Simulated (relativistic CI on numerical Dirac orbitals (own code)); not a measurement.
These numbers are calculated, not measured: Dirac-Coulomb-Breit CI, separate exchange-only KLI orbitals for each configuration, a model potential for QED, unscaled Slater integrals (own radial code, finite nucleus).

The strongest absorption lines from the ground level of an ion, among the configurations computed and to levels below about 468 eV (vacuum wavelength in nm, gf): 2.7706 (3.7), 2.7843 (3.3), 2.7903 (5.9), 2.7930 (2.9), 2.8158 (5.9), 2.8347 (1.9), 2.8526 (2.5), 3.4939 (1.1).

Problem. Which ion is it?
A. Es LX
B. Mt LXVIII
C. Ac XLVIII
D. Es LVIII

Solution. D. Es LVIII has 42 electrons and the ground level 4s²4p⁶4d⁶ ³F4; the strongest line goes to 4s²4p⁶4d⁵4f ³F°4. The pattern of lines fixes the number of electrons, and along that sequence the line energies rise steadily with the charge (about as its square where n changes within one kind of shell, about linearly where n is kept but much faster in heavy ions where fine structure, which grows about as Z⁴, sets the gap, and irregularly where shells cross), which fixes Z. Configurations outside the model, such as inner-shell arrays, can give stronger lines. At this charge energies of transitions that change n are usually good to better than 1 %, and those within a shell (Δn = 0) to a few per cent.

LS names give the leading component of a level, which can be under half, so a name can repeat, a term be missing and a line seem to break the LS rules.

Timing: the calculation behind this took 2.8 s of wall time on one thread (processor not recorded).
